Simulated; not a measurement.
Neutral oganesson, configuration [Rn] 5f14 6d10 7s1 7p6 7d1 (a chosen configuration; the ground configuration is not known).

Calculated with a radial shooting solver on a logarithmic mesh with Libxc functionals: scalar-relativistic Kohn-Sham, B86b exchange with PBE correlation, spin-polarised, spherical densities, finite nucleus; open shells are filled with parallel spins first (spin-orbit coupling, left out, can overturn this in heavy ions); Fermi nuclear charge, rms radius 6.14 fm (estimated from 0.836 A^(1/3) + 0.57 fm).

Energy parts (eV):
part                       energy
total                 -1473739.54
kinetic                2056604.13
electron-nucleus      -4021320.65
Hartree                 511624.18
exchange-correlation    -20647.20

Orbitals (lengths in bohr, moments of r in powers of bohr; <r^-3> diverges for s and p1/2):
| orbital | occ. | eigenvalue (eV) | <1/r> | <r^-3> |
|---|---|---|---|---|
| 1s up | 1 | -222715.4 | 217.3 | - |
| 1s down | 1 | -222715.3 | 217.3 | - |
| 2s up | 1 | -46636.81 | 51.20 | - |
| 2s down | 1 | -46636.78 | 51.20 | - |
| 2p up | 3 | -33545.84 | 33.78 | 151000 |
| 2p down | 3 | -33545.82 | 33.78 | 151000 |
| 3s up | 1 | -12680.60 | 17.90 | - |
| 3s down | 1 | -12680.58 | 17.90 | - |
| 3p up | 3 | -9215.214 | 13.26 | 40700 |
| 3p down | 3 | -9215.193 | 13.26 | 40700 |
| 3d up | 5 | -7347.526 | 11.78 | 3268 |
| 3d down | 5 | -7347.505 | 11.78 | 3268 |
| 4s up | 1 | -3740.126 | 7.769 | - |
| 4s down | 1 | -3740.097 | 7.769 | - |
| 4p up | 3 | -2621.913 | 6.068 | 12100 |
| 4p down | 3 | -2621.880 | 6.068 | 12100 |
| 4d up | 5 | -1913.352 | 5.390 | 922.8 |
| 4d down | 5 | -1913.316 | 5.390 | 922.8 |
| 4f up | 7 | -1286.091 | 5.008 | 216.4 |
| 4f down | 7 | -1286.057 | 5.008 | 216.4 |
| 5s up | 1 | -1039.591 | 3.699 | - |
| 5s down | 1 | -1039.546 | 3.699 | - |
| 5p up | 3 | -662.2320 | 2.938 | 3602 |
| 5p down | 3 | -662.1816 | 2.938 | 3602 |
| 5d up | 5 | -398.4864 | 2.519 | 247.7 |
| 5d down | 5 | -398.4206 | 2.520 | 247.7 |
| 5f up | 7 | -161.5435 | 2.114 | 45.68 |
| 5f down | 7 | -161.4652 | 2.114 | 45.69 |
| 6s up | 1 | -228.3011 | 1.741 | - |
| 6s down | 1 | -228.2027 | 1.741 | - |
| 6p up | 3 | -118.5157 | 1.332 | 836.5 |
| 6p down | 3 | -118.3356 | 1.334 | 838.6 |
| 6d up | 5 | -42.4270 | 1.005 | 41.72 |
| 6d down | 5 | -41.9847 | 1.008 | 42.09 |
| 7s up | 1 | -33.4570 | 0.7390 | - |
| 7s down | 0 | -32.7339 | 0.7384 | - |
| 7p up | 3 | -11.3808 | 0.5003 | 110.4 |
| 7p down | 3 | -10.8522 | 0.4966 | 107.7 |
| 7d up | 1 | -0.7112 | 0.1899 | 0.9180 |

The highest occupied level is 7d up at -0.711 eV. The configuration is held as typed, so some empty levels lie below it. The spin density at the nucleus is 6063 e/bohr^3 (1s 18, 2s 6, 3s 2, 4s 0, 5s 3, 6s -1, 7s 6034). The electron density at the nucleus is 7.187e+07 e/bohr^3 (large components only).

Cost: the calculation behind this needed 0.42 s of wall time on one thread (processor not recorded).
